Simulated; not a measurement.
Neutral nobelium, configuration [Rn] 5f14 7s2. Calculated with a radial shooting solver on a logarithmic mesh with Libxc functionals: Dirac Kohn-Sham, PBE, spin-unpolarised, spherical densities, point nucleus.

Radial electron density D(r) = 4 pi r^2 rho(r):

```
   r/bohr * D(r) (the largest magnitude, 202, reaches the edge; | marks zero)
0.0004924 |    *
 0.000689 |       *
0.0009565 |          *
 0.001338 |               *
 0.001873 |                     *
 0.002621 |                             *
 0.003638 |                                     *
 0.005091 |                                           *
 0.007124 |                                             *
  0.00997 |                                           *
  0.01384 |                                       *
  0.01937 |                                         *
   0.0271 |                                                  *
  0.03792 |                                                      *
  0.05264 |                                               *
  0.07367 |                                              *
   0.1031 |                                                      *
   0.1442 |                                         *
   0.2002 |                                     *
   0.2802 |                                      *
   0.3921 |                   *
   0.5487 |              *
   0.7617 |           *
    1.066 |      *
    1.492 |  *
    2.087 |*
    2.897 *
    4.054 *
    5.673 *
    7.939 *
    11.02 *
```

D(r) has 5 maxima, at r = 0.00707, 0.0359, 0.102, 0.247, 0.549 bohr, and minima at 0.0155, 0.0633, 0.178, 0.519 bohr, inside which lie 2.14, 10.74, 30.25, 64.49 electrons.

Timing: the run behind this took 0.35 s (wall time) on one thread (processor not recorded).
